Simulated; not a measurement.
Results of a calculation; reference values are marked as such.
U88+, configuration [He] 2s2 (the NIST ground configuration). Level of theory: scalar-relativistic Kohn-Sham, LDA (Slater exchange, Perdew-Wang correlation), spin-unpolarised, spherical densities, finite nucleus; Fermi nuclear charge, rms radius 5.8571 fm (a radial shooting solver on a logarithmic mesh with Libxc functionals).

Unscreened Slater integrals over Kohn-Sham orbitals (cm^-1). Empty in this configuration: 2p.

integral,value
"F0(2s,2s)",3591800
"F0(2s,1s)",5139300
"G0(2s,1s)",568930
"F0(2s,2p)",3715500
"G1(2s,2p)",2146600
"F0(1s,1s)",1.5477e+07
"F0(1s,2p)",5358100
"G1(1s,2p)",1047200
"F0(2p,2p)",3926100
"F2(2p,2p)",1853100

The calculation behind this took 0.03 s of wall time on one thread of Arm Neoverse V2. The host was shared, so the time is rough.
